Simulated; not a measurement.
Results of a calculation; reference values are marked as such.
Bh I, 107 electrons, occupied as [Rn] 5f14 6d5 7s2 (the NIST ground configuration). Level of theory: non-relativistic Kohn-Sham, exchange-only LDA, spin-polarised, spherical densities, point nucleus; open shells are filled with parallel spins first (spin-orbit coupling, left out, can overturn this in heavy ions); relativity is left out, which matters for an element this heavy (a radial shooting solver on a logarithmic mesh with Libxc functionals).

Normalised radial functions P(r) = r R(r), r in bohr:

```
   r/bohr * 7s up (the largest magnitude, 0.606, reaches the edge; | marks zero)
0.0004693                             *
0.0006515                             *
0.0009044                             |*
 0.001256                             |*
 0.001729                             |*
   0.0024                             |*
 0.003332                             |*
 0.004625                             | *
 0.006421                             | *
 0.008913                             | *
  0.01237                             |*
  0.01704                             *
  0.02365                            *|
  0.03284                          *  |
  0.04558                          *  |
  0.06328                             *
  0.08784                             |  *
   0.1219                             |   *
   0.1679                            *|
   0.2331                       *     |
   0.3236                            *|
   0.4492                             |       *
   0.6236                             |  *
   0.8657                   *         |
    1.202                  *          |
    1.655                             |   *
    2.297                             |                    *
    3.189                             |                          *
    4.427                             |                   *
    6.146                             |        *
    8.532                             |  *
    11.84                             *
```

7s up: eigenvalue -4.460 eV, 6 radial nodes at r = 0.0178, 0.0654, 0.158, 0.332, 0.679, 1.55 bohr, <r> = 3.60 bohr, 90 % of the charge inside 5.30 bohr.

The run behind this took 0.5 s of wall time on one thread (processor not recorded).
